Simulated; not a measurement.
Q: Species: Sg V. Configuration: [Hg] 5f14 6p5 6d2 7d1 (not the ground configuration). All-electron calculation, scalar-relativistic Kohn-Sham, PBE, spin-polarised, spherical densities, finite nucleus; open shells are filled with parallel spins first (spin-orbit coupling, left out, can overturn this in heavy ions); Fermi nuclear charge, rms radius 5.97 fm (estimated from 0.836 A^(1/3) + 0.57 fm). Program: a radial shooting solver on a logarithmic mesh with Libxc functionals. Some entries of the table are withheld. Estimate them.

orbital  occ.  eigenvalue (eV)  r(max) (bohr)
1s up       1        -165751.7       0.006076
1s down     1        -165751.6       0.006076
2s up       1        -32895.37        0.03813
2s down     1        -32895.26        0.03813
2p up       3        -25653.05        0.03432
2p down     3        -25652.93        0.03432
3s up       1        -8708.551         0.1094
3s down     1        -8708.495         0.1094
3p up       3        -6758.286         0.1161
3p down     3        -6758.228         0.1161
3d up       5        -5430.108        0.09577
3d down     5        -5430.025        0.09577
4s up       1        -2438.586         0.2424
4s down     1        -2438.472         0.2424
4p up       3        -1805.747         0.2667
4p down     3        -1805.637         0.2667
4d up       5        -1299.561         0.2692
4d down     5        -1299.435         0.2692
4f up       7        -808.0803         0.2283
4f down     7        -807.9623         0.2283
5s up       1        -629.0263         0.4875
5s down     1        -628.7628         0.4875
5p up       3        -422.2795         0.5516
5p down     3        -422.0558         0.5517
5d up       5        -243.5108         0.6103
5d down     5        -243.2454         0.6104
6s up       1        -140.5453         0.9971
6s down     1        -139.0676         0.9936
6p up       3         -89.1288            (1)
6p down     2         -86.8652            (2)
5f up       7         -79.7894            (3)
5f down     7         -79.0599            (4)
6d up       2         -47.1955          1.572
6d down     0         -44.6489          1.570
7d up       1         -21.2177          3.825

A: 
(1) 6p up r(max) (bohr): 1.208
(2) 6p down r(max) (bohr): 1.201
(3) 5f up r(max) (bohr): 0.7029
(4) 5f down r(max) (bohr): 0.7017

The run behind this took 0.36 s of wall time on one thread (processor not recorded).
